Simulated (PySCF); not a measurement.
Two species compared at the same levels of theory.

First species: C6H8N2O.
InChI=1S/C6H8N2O/c1-4-7-8-6(9-4)5-2-3-5/h5H,2-3H2,1H3

Second species: C6H10FSi (charge +1).
SMILES: `CC#CC[Si+](C)CF`

Levels: PBE0/def2-SVPD for HOMO energy, LUMO energy, HOMO–LUMO gap, static isotropic polarisability and electronic spatial extent ⟨r²⟩ about the centre of nuclear charge; TDDFT PBE0/def2-SVPD for lowest singlet excitation; TDA PBE0/def2-SVPD for lowest triplet excitation (Tamm–Dancoff); GFN2-xTB for rotational constant A and rotational constant C. Geometries: GFN2-xTB. All species are isolated and taken at one optimised geometry, non-relativistic unless stated. Electronic properties by PySCF.

The conformers computed, where there is a choice (atom-mapped SMILES and torsion angles):
- `[CH3:1][c:2]1[n:3][n:4][c:5]([CH:6]2[CH2:7][CH2:8]2)[o:9]1`: N4–C5–C6–C7 -146°
- `[CH3:1][C:2]#[C:3][CH2:4][Si+:5]([CH3:6])[CH2:7][F:8]`: C3–C4–Si5–C6 47°, C4–Si5–C7–F8 179°

```csv
property,column X,column Y
HOMO energy,-7.21 eV,-11.39 eV
LUMO energy,-0.21 eV,-7.81 eV
HOMO–LUMO gap,7.00 eV,3.58 eV
lowest singlet excitation,5.71 eV,2.54 eV
lowest triplet excitation (Tamm–Dancoff),4.39 eV,2.23 eV
static isotropic polarisability,83.5 au,97.8 au
electronic spatial extent ⟨r²⟩ about the centre of nuclear charge,1252 bohr²,1838 bohr²
rotational constant A,4.166 GHz,3.490 GHz
rotational constant C,0.953 GHz,0.609 GHz
```

(1) Which column belongs to which species?

(2) How does each property change from the first species to the second?

## Answers

(1) Column X is the first species and column Y the second. The first has 17 atoms and 66 electrons, the second 18 and 68; their charges are 0 and +1, their HOMO energies -7.21 eV and -11.39 eV.

(2) HOMO energy -4.18 eV; LUMO energy -7.60 eV; HOMO–LUMO gap -3.42 eV; lowest singlet excitation -3.17 eV; lowest triplet excitation (Tamm–Dancoff) -2.16 eV; static isotropic polarisability +14.3 au; electronic spatial extent ⟨r²⟩ about the centre of nuclear charge +586 bohr²; rotational constant A -0.676 GHz; rotational constant C -0.344 GHz.

On the first: The principal polarisabilities are 63.0, 79.2 and 108.2 au; their mean is the isotropic value. The 8 singlets span 5.71 to 7.43 eV, and their oscillator strengths add up to 0.49.

On the second: The principal polarisabilities are 70.8, 85.6 and 136.9 au; their mean is the isotropic value. 2 of the 6 computed singlets lie in the visible range (750 to 380 nm, 1.65 to 3.26 eV), with an oscillator strength of 0.046 in sum.

Of two timed runs behind this (TDDFT PBE0/def2-SVPD; inputs of 17 to 18 atoms), the shorter took 45 s of wall time and the longer 1.8 min, on one thread (processor not recorded).
